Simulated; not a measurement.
Reactions of `O[SiH2][SiH2][SiH2]F`.

Calculated with an electronic-structure code (gas phase, PBE0-D4/def2-TZVP geometries, no zero-point term in ΔE). CBS: MP2 limit from def2 TZ/QZ plus the TZ coupled-cluster correction, frozen cores. This one scheme is used for every species. Functionals use def2-TZVPP. def2 core potentials past Kr. For Br, Sn outer-core shells are correlated without core-valence functions, which leaves a few kJ/mol of doubt a bond. Scalar relativity is left out up to krypton. One conformer a species, not always the lowest.

```tsv
reaction	CCSD(T)/CBS(def2) (kcal/mol)
`O[SiH2][SiH2][SiH2]F` + `F[Si](S)(Cl)Cl` → `O[SiH2]S[Si](F)(Cl)Cl` + `F[SiH2][SiH3]`	-18.7
`O[SiH2][SiH2][SiH2]F` + `SS` → `F[SiH2]SS` + `O[SiH2][SiH3]`	-15.2
`O[SiH2][SiH2][SiH2]F` + `[CH3][SnH2][F]` → `[CH3][SnH]([F])[SiH2]F` + `O[SiH2][SiH3]`	?
`O[SiH2][SiH2][SiH2]F` + HBr → `O[SiH2][SiH2]Br` + `F[SiH3]`	-22.7
`O[SiH2][SiH2][SiH2]F` + H–F → `O[SiH2]F` + `F[SiH2][SiH3]`	?
`O[SiH2][SiH2][SiH2]F` + `[SiH3]P` → `O[SiH2]P[SiH3]` + `F[SiH2][SiH3]`	-7.3
`O[SiH2][SiH2][SiH2]F` + `CN([SiH2]Cl)[SiH2]Cl` → `CN([SiH2]F)[SiH2]Cl` + `O[SiH2][SiH2][SiH2]Cl`	-2.6
`O[SiH2][SiH2][SiH2]F` + `BCCl` → `F[SiH2][SiH2]Cl` + `BC[SiH2]O`	-42.5
`O[SiH2][SiH2][SiH2]F` + H–F → `O[SiH2][SiH2]F` + `F[SiH3]`	-27.3
`O[SiH2][SiH2][SiH2]F` + CH₃NH₂ → `CN[SiH2]O` + `F[SiH2][SiH3]`	?
```

(1) Fill in the missing values. (An estimate is asked.)

Largest T1 diagnostic: 0.013, for `[SiH3]P`.

## Answers

(1) The program gave: `O[SiH2][SiH2][SiH2]F` + `[CH3][SnH2][F]` → `[CH3][SnH]([F])[SiH2]F` + `O[SiH2][SiH3]`: -3.1 kcal/mol; `O[SiH2][SiH2][SiH2]F` + H–F → `O[SiH2]F` + `F[SiH2][SiH3]`: -36.4 kcal/mol; `O[SiH2][SiH2][SiH2]F` + CH₃NH₂ → `CN[SiH2]O` + `F[SiH2][SiH3]`: -16.0 kcal/mol.

Wall-clock times of runs on species here (2 to 13 atoms): PBE0-D4/def2-TZVPP single point (25 runs), 0.15 to 10 s each on 2 to 4 threads, plus one NVIDIA H100 GPU for 3 of the runs; PBE0-D4/def2-TZVP vibrational analysis (15 runs), 1.2 s to 2.4 min each on 2 to 4 threads. They ran on various AMD EPYC, Arm Neoverse and Intel Xeon processors (where recorded). Some hosts and some GPUs were shared with other jobs. The program was a development build.
